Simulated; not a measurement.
Dispersion coefficients C6 (hartree bohr^6) between ground-configuration atoms and ions, from the Casimir-Polder integral (3/pi) of alpha_A(iw) alpha_B(iw). All-electron calculation, scalar-relativistic Kohn-Sham, exchange-only LDA, spin-unpolarised, spherical densities, finite nucleus; Fermi nuclear charge, rms radius of each element as measured or else 0.836 A^(1/3) + 0.57 fm. Program: a radial shooting solver on a logarithmic mesh with Libxc functionals. Response by self-consistent Sternheimer equations with the Hartree and adiabatic exchange-only LDA kernel, the relativistic mass of each level held fixed and spin-orbit coupling left out. For heavy and open-shell atoms this level of theory can miss by tens of per cent.

C6,Ca,Sc+,Ti2+,V3+,Cr4+,Mn5+,Fe6+,Co7+,Ni8+
Ca,2219,,,,,,,,
Sc+,880.8,362.3,,,,,,,
Ti2+,142.4,66.02,17.73,,,,,,
V3+,66.68,32.61,10.23,6.248,,,,,
Cr4+,40.67,20.38,6.877,4.331,3.058,,,,
Mn5+,27.89,14.17,4.986,3.201,2.288,1.728,,,
Fe6+,20.40,10.46,3.782,2.460,1.776,1.350,1.061,,
Co7+,15.54,8.019,2.959,1.944,1.413,1.081,0.8536,0.6893,
Ni8+,12.19,6.321,2.369,1.569,1.147,0.8818,0.6989,0.5663,0.4666

Static polarisabilities (bohr^3): Ca ([Ar] 4s2) 160.6, Sc+ ([Ar] 3d1 4s1) 54.46, Ti2+ ([Ar] 3d2) 5.985, V3+ ([Ar] 3d2) 2.431, Cr4+ ([Ar] 3d2) 1.411, Mn5+ ([Ar] 3d2) 0.9445, Fe6+ ([Ar] 3d2) 0.6807, Co7+ ([Ar] 3d2) 0.5133, Ni8+ ([Ar] 3d2) 0.3995. The combination rule 2 Ca Cb / ((alpha_b/alpha_a) Ca + (alpha_a/alpha_b) Cb) gives 11.82 for Mn5+-Sc+, against 14.17 from the integral.

Run times: 9 timed runs behind this took 0.42 to 0.54 s of wall time each (median 0.44 s), on one thread (processor not recorded).
